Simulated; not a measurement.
All-electron atom: Zr27+ in [Ne] 3s2 3p1.

All-electron calculation, scalar-relativistic Kohn-Sham, Wu-Cohen GGA, spin-unpolarised, spherical densities, point nucleus. Program: a radial shooting solver on a logarithmic mesh with Libxc functionals.

Energy parts (hartree):
part                       energy
total                 -3083.25911
kinetic                3183.88997
electron-nucleus      -6689.14394
Hartree                 493.59672
exchange-correlation    -71.60187

Orbitals (lengths in bohr, moments of r in powers of bohr; r(90%) holds 90 % of the orbital's charge):
| orbital | occ. | eigenvalue (hartree) | r(90%) |
|---|---|---|---|
| 1s | 2 | -704.3254 | 0.0663 |
| 2s | 2 | -137.8066 | 0.247 |
| 2p | 6 | -128.4991 | 0.226 |
| 3s | 2 | -52.98871 | 0.571 |
| 3p | 1 | -50.03190 | 0.565 |
| 3d | 0 | -46.16114 | 0.518 |
| 4s | 0 | -27.68621 | 1.04 |
| 4p | 0 | -26.48049 | 1.05 |
| 4f | 0 | -24.06692 | 0.909 |

The highest occupied level is 3p at -1361.4 eV. Summed over all electrons, <r^2> = 0.7275 bohr^2, which gives a Langevin (diamagnetic) susceptibility term of -0.576 x 10^-6 cm^3/mol. The density falls to 0.001 e/bohr^3 at r = 1.01 bohr. For comparison, the ionisation energy in NIST's Atomic Spectra Database is 1392 eV (semi-empirical). In exact Kohn-Sham theory the highest level is minus the ionisation energy, but local and semilocal functionals leave it too shallow, through self-interaction and a potential that decays too fast; potentials with the right tail come closer.

Beside tabulated values, note that spin-unpolarised runs miss the spin-polarisation part of the exchange energy of open shells.

The run behind this took 0.08 s of wall time on one thread (processor not recorded).
